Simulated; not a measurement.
Cm3+, 93 electrons, occupied as [Rn] 5f7. All-electron calculation, scalar-relativistic Kohn-Sham, BP86, spin-polarised, spherical densities, finite nucleus; open shells are filled with parallel spins first; Fermi nuclear charge, rms radius 5.8153 fm. Program: a radial shooting solver on a logarithmic mesh with Libxc functionals.

Normalised radial functions P(r) = r R(r), r in bohr:

```
   r/bohr * 6p up (the largest magnitude, 0.933, reaches the edge; | marks zero)
 0.001329                             *
 0.001486                             *
 0.001676                             *
 0.001889                             *
 0.002113                             *
 0.002383                             *
 0.002665                             *
 0.003005                             *
 0.003388                             |*
  0.00379                             |*
 0.004273                             |*
 0.004779                             |*
 0.005388                             |*
 0.006027                             |*
 0.006795                             |*
 0.007662                             | *
  0.00857                             | *
 0.009662                             | *
  0.01081                             |  *
  0.01219                             |  *
  0.01374                             |  *
  0.01537                             |   *
  0.01733                             |   *
  0.01938                             |    *
  0.02185                             |    *
  0.02464                             |    *
  0.02756                             |    *
  0.03107                             |    *
  0.03475                             |    *
  0.03918                             |   *
  0.04418                             |  *
  0.04941                             | *
  0.05572                             *
  0.06232                           * |
  0.07026                          *  |
  0.07922                        *    |
  0.08861                       *     |
  0.09991                      *      |
   0.1117                      *      |
    0.126                        *    |
   0.1421                          *  |
   0.1589                             *
   0.1792                             |  *
   0.2004                             |      *
   0.2259                             |        *
   0.2547                             |         *
   0.2849                             |        *
   0.3213                             |    *
   0.3593                             |*
   0.4051                        *    |
   0.4568                   *         |
   0.5109                *            |
   0.5761               *             |
   0.6444                 *           |
   0.7265                      *      |
   0.8126                             *
   0.9162                             |       *
    1.033                             |               *
    1.155                             |                     *
    1.303                             |                         *
    1.457                             |                          *
    1.643                             |                         *
    1.852                             |                      *
    2.072                             |                  *
    2.336                             |              *
    2.613                             |          *
    2.946                             |      *
    3.322                             |   *
    3.715                             | *
    4.189                             |*
    4.686                             |*
    5.283                             *
```

6p up: eigenvalue -50.840 eV, 4 radial nodes at r = 0.0562, 0.159, 0.365, 0.817 bohr, <r> = 1.64 bohr, 90 % of the charge inside 2.35 bohr.

Cost: the calculation behind this took 0.67 s on one thread (processor not recorded).
